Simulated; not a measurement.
Values are calculated unless marked as measured or tabulated.
How relativity changes the ionisation of neutral uranium ([Rn] 5f3 6d1 7s2) to U+ ([Rn] 5f3 7s2). Spin-unpolarised spherical Kohn-Sham, BLYP, point nucleus unless stated (finite: rms radius 5.8571 fm), a radial shooting solver on a logarithmic mesh with Libxc functionals. A level marked "c x" has the speed of light scaled by that factor and shares open shells by 2j + 1; other Dirac levels either fill j = l - 1/2 first or share by 2j + 1.

level	E(U) (hartree)	E(U+) (hartree)	IE (eV)	HOMO	<r> HOMO (bohr)
non-rel.	-25669.3679	-25669.1158	6.860	7s	4.687
scalar-rel.	-27980.3287	-27980.1362	5.241	6d	3.308
scalar-rel., finite nucleus	-27962.6466	-27962.4538	5.248	6d	3.306
Dirac, 2j+1 shares	-28084.1783	-28083.9854	5.248	6d5/2	3.413
Dirac, low j first	-28084.2407	-28084.0385	5.502	6d3/2	3.212
Dirac, 2j+1 shares, finite nucleus	-28066.1485	-28065.9554	5.255	6d5/2	3.411
Dirac, c x 1.5	-26588.1182	-26587.8925	6.142	6d5/2	3.145
Dirac, c x 5	-25744.8435	-25744.5937	6.796	7s1/2	4.667

NIST Atomic Spectra Database: 6.194 eV (measured). The relativistic part of the total energy of U is -2397 hartree (Dirac, 2j+1 shares, finite nucleus), 9.3 % of the non-relativistic value. Spin polarisation and multiplet splitting of open shells are left out at every level.

Beside tabulated values, note that relativity, absent from the non-relativistic runs, is large for the heavy elements, and spin-unpolarised runs miss the spin-polarisation part of the exchange energy of open shells, and scalar-relativistic runs lack spin-orbit coupling.

Cost: 16 timed runs behind this took 0.15 to 0.26 s of wall time each (median 0.22 s), on one thread (processor not recorded).
